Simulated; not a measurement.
The numbers below are computed, except where a source is named.
Species: neutral californium. Configuration: [Rn] 5f10 6d0.5 7s1.5 (fractional occupations, a model configuration). Code: a radial shooting solver on a logarithmic mesh with Libxc functionals. Model: Dirac Kohn-Sham, PBE, spin-unpolarised, spherical densities, finite nucleus; open shells are shared between the two j in proportion to 2j + 1; Fermi nuclear charge, rms radius 5.84 fm (estimated from 0.836 A^(1/3) + 0.57 fm).

Unscreened Slater integrals over Kohn-Sham orbitals (eV). Large and small components are both included.

F0(6d5/2,6d5/2): 5.8436
F2(6d5/2,6d5/2): 2.6831
F4(6d5/2,6d5/2): 1.6724
F0(6d5/2,6d3/2): 6.2705
F2(6d5/2,6d3/2): 2.8909
G2(6d5/2,6d3/2): 2.8769
G4(6d5/2,6d3/2): 1.8020
F0(6d5/2,5f7/2): 8.1212
F2(6d5/2,5f7/2): 1.9033
F4(6d5/2,5f7/2): 0.91802
G1(6d5/2,5f7/2): 1.1091
G3(6d5/2,5f7/2): 0.75951
G5(6d5/2,5f7/2): 0.55277
F0(6d5/2,7s1/2): 5.9844
G2(6d5/2,7s1/2): 2.6327
F0(6d3/2,6d3/2): 6.7818
F2(6d3/2,6d3/2): 3.1868
F0(6d3/2,5f7/2): 9.1839
F2(6d3/2,5f7/2): 2.4322
G3(6d3/2,5f7/2): 1.0441
G5(6d3/2,5f7/2): 0.75903
F0(6d3/2,7s1/2): 6.3937
G2(6d3/2,7s1/2): 2.7018
F0(5f7/2,5f7/2): 20.399
F2(5f7/2,5f7/2): 9.8593
F4(5f7/2,5f7/2): 6.3657
F6(5f7/2,5f7/2): 4.6505
F0(5f7/2,7s1/2): 7.9313
G3(5f7/2,7s1/2): 0.44558
F0(7s1/2,7s1/2): 6.2059

Cost: the calculation behind this took 0.22 s (wall time) on one thread (processor not recorded).
